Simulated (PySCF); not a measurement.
Work out the structure from these simulated measurements.

Elements present: C, H, N and Si. Monoisotopic mass: 191.0730 u.

| Item | Value |
| --- | --- |
| 13C NMR | chemical shifts (computed TMS as zero) by class: 28.0 (1 C), 20.2 (1 C), 18.0 (1 C), 7.8 (1 C) ppm [GIAO CAM-B3LYP/pcSseg-1] |
| 1H NMR | chemical shifts (computed TMS as zero) by class: 5.32 (1 H), 5.27 (1 H), 5.26 (1 H), 5.13 (1 H), 1.18 (1 H), 1.09 (3 H), 1.04 (1 H), 0.49 (1 H), 0.27 (1 H), 0.16 (3 H), -0.56 (1 H), -0.91 (1 H), -0.96 (1 H) ppm [GIAO CAM-B3LYP/pcSseg-1] |
| Dipole | 0.86 D [CAM-B3LYP/pcSseg-1] |
| Rotational structure | rotational constants A, B, C: 1.150, 0.504, 0.390 GHz [PBE0-D3(BJ)/def2-SVP] |
| NMR, other nuclei | isotropic shieldings of nuclei other than C and H, by class: 239 (1 N), 246 (1 N), 247 (1 N), 361 (1 Si), 362 (1 Si), 381 (1 Si) ppm [GIAO CAM-B3LYP/pcSseg-1] |

Gas-phase values; electronic properties from PySCF, density fitting. Levels stand in brackets. The structure is a single PBE0-D3(BJ)/def2-SVP conformer in the gas phase; no vibrational or solvent corrections. NMR classes are plain means over equivalent atoms (diastereotopic ones count apart unless rotation or inversion swaps them), as if these changed places fast.

Problem. Which formula fits the mass and the elements?

Solution. C4H17N3Si3 (calculated 191.0730). No other formula that holds each of these elements comes within 0.0003 u with a fitting electron parity and a possible valence count.

Problem. What is the compound? Reason from the data.

Solution. Numbering: `[CH3:1][CH2:2][CH2:3][Si@@H:4]1[NH:5][SiH2:6][NH:7][Si@H:8]([CH3:9])[NH:10]1`. Its formula, C4H17N3Si3, gives 1 degree of unsaturation: 1 ring and 0 π bonds in the structure found. 4 carbons fall into 4 classes; from least to most shielded: chain sp3 carbon bound to silicon [C3] (28.0 ppm), methyl carbon [C1] (20.2 ppm), chain CH2 carbon [C2] (18.0 ppm), Si-methyl carbon [C9] (7.8 ppm). Hydrogen classes from least to most shielded: 1 H on an SiH2 silicon, Si6 (5.32 ppm), 1 H on an SiH2 silicon, Si6 (5.27 ppm), 1 H on an SiH silicon, Si8 (5.26 ppm), 1 H on an SiH silicon, Si4 (5.13 ppm), 1 H on a chain CH2 carbon, C2 (1.18 ppm), 3 H on a methyl carbon, C1 (1.09 ppm), 1 H on a chain CH2 carbon, C2 (1.04 ppm), 1 H on an sp3 carbon bound to silicon, C3 (0.49 ppm), 1 H on an sp3 carbon bound to silicon, C3 (0.27 ppm), 3 H on an Si-methyl carbon, C9 (0.16 ppm), 1 H on a nitrogen bridging silicon atoms, N10 (-0.56 ppm), 1 H on a nitrogen bridging silicon atoms, N5 (-0.91 ppm); 1 more class is left out. The other shieldings belong to: 239 ppm, nitrogen bridging silicon atoms [N10]; 246 ppm, nitrogen bridging silicon atoms [N7]; 247 ppm, nitrogen bridging silicon atoms [N5]; 361 ppm, SiH silicon [Si4]; 362 ppm, SiH silicon [Si8]; 381 ppm, SiH2 silicon [Si6]. The optimised geometry has point group C1 and is an asymmetric top. Structure: `CCC[Si@@H]1N[SiH2]N[Si@H](C)N1`. Computed isomers that give other values at the same levels: `N[SiH2]N([SiH3])[SiH2]N1CCCC1` (13C chemical shifts (computed TMS as zero) by class: 49.2 (2 C), 27.1 (2 C) ppm); `CC(C)[Si@@H]1N[SiH2]N[Si@@H](C)N1` (13C chemical shifts (computed TMS as zero) by class: 18.9 (1 C), 16.6 (1 C), 16.6 (1 C), -1.4 (1 C) ppm); `CC(C)(C)N1[SiH2]N[SiH2]N[SiH2]1` (13C chemical shifts (computed TMS as zero) by class: 52.4 (1 C), 32.6 (3 C) ppm). The assignments are read from this structure; whether some other isomer fits the data as well wasn't checked. The mirror image fits equally.

Wall times with 27 atoms in the input: CAM-B3LYP/pcSseg-1 NMR shielding (4 runs), 4.8 to 5.9 min each; PBE0-D3(BJ)/def2-SVP geometry optimisation, 28 min. They ran on one thread of Intel Xeon at 2.5 GHz. Each time covers all that its run computed. The hosts were shared, so the times are rough.
